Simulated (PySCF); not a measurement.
A mixed set of molecules. Level of theory: TDDFT CAM-B3LYP/def2-SVPD, vertical, gas phase, core orbitals frozen in the response (PySCF 2.14.0, density-fitted response routines). Geometries: PBE0-D3(BJ)/def2-SVP; one conformer of each isolated species. Triplets are in the Tamm–Dancoff approximation. Ions are computed without counter-ions or solvent.

Question: Rank by computed HOMO energy, lowest first.
A. `C/C=C/C=C\S[SiH3]`
B. `FC(F)(F)C#CB(Cl)Cl`
C. `O=C([O-])C#CC(F)(F)F`
D. `C[SiH2]S[C@]12C[C@H]1C2`
E. `FC(F)(F)C1=CC(=[O]->[Cu]2(<-[CH2]=[CH2]->2)[O]1)C(F)(F)F`

Answer: B (-10.61 eV), E (-8.80 eV), D (-8.15 eV), A (-7.15 eV), C (-4.18 eV).

| SMILES | HOMO (eV) | f (S1) | S1 (eV) | first f ≥ 0.01 (nm) | gap (eV) | α (au) | S1 mainly |
| --- | --- | --- | --- | --- | --- | --- | --- |
| FC(F)(F)C#CB(Cl)Cl | -10.61 | 0.000 | 4.64 | 224 | 8.69 | 80.0 | H→L (88%) |
| FC(F)(F)C1=CC(=[O]->[Cu]2(<-[CH2]=[CH2]->2)[O]1)C(F)(F)F | -8.80 | 0.000 | 3.95 | 270 | 7.49 | 117.4 | H-1→L (94%) |
| C[SiH2]S[C@]12C[C@H]1C2 | -8.15 | 0.006 | 5.91 | 192 | 9.32 | 103.7 | H→L+1 (42%) |
| C/C=C/C=C\S[SiH3] | -7.15 | 0.717 | 4.87 | 255 | 7.31 | 125.4 | H→L (97%) |
| O=C([O-])C#CC(F)(F)F | -4.18 | 0.000 | 4.62 | 211 | 8.46 | 65.4 | H→L (90%) |

H and L stand for HOMO and LUMO.


Time and hardware: 5 timed runs behind this (TDDFT CAM-B3LYP/def2-SVPD; inputs of 9 to 21 atoms) needed 77 s to 6 min of wall time each (median 2.9 min), on 1 to 2 threads of various Arm Neoverse and Intel Xeon processors. The hosts were shared with other jobs, which can slow a run.
